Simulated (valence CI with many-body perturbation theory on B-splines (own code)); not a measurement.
**Rg XCVIII: key properties**

Level of theory: configuration interaction combined with many-body perturbation theory (CI+MBPT): four valence electrons over a frozen Dirac-Fock core [Ne], a basis of 11 s, 11 p, 9 d, 7 f, 5 g, 2 h, 1 i functions for each j, with the one-electron correlation potential Σ1, the two-electron term Σ2, the three-electron term Σ3, Breit, model QED; selected CI, second order for the rest (own B-spline code, finite nucleus).

The last digits are not significant, and no measured levels were compared; by estimate large intervals hold to a few tenths of a per cent, small ones and those within an open d or f shell to about a per cent. The start configuration was taken from a lighter ion of the sequence.

Levels are named by their leading jj configuration (3d3/2^4 stands for four electrons in 3d with j = 3/2), which in mixed levels can hold well under half, so a name can repeat and another be missing.

Rates and lifetimes use the calculated energies. Strong lines usually hold to 10 to 20 %, long lifetimes can be off by a factor of two.

What is the ground level?

(3s^2 3p1/2^2) J=0, composition 67 % 3s²3p² ³P + 33 % 3s²3p² ¹S.

How well does LS coupling describe the low levels?

Among the lowest 20 levels the leading LS term, summed over configurations, holds 58 % on average. For single configurations the figures are 54 % in LS and 91 % in jj coupling. Terms mix most in the J = 2 level at 33189 × 10³ cm⁻¹, where the leading one holds 27 %.

What are the static dipole polarisabilities of the lowest levels?

(3s^2 3p1/2^2) J=0 0.000155 bohr³, of which the core gives 6.50e-06.

What is the ionisation energy?

18853 eV.

Where does the other parity begin?

At (3s 3p1/2^2 3p3/2) J=2, 25492 × 10³ cm⁻¹.

Time and hardware: the run behind this needed 3 min (wall time) on one thread of Arm Neoverse V2. The host was shared with other jobs.
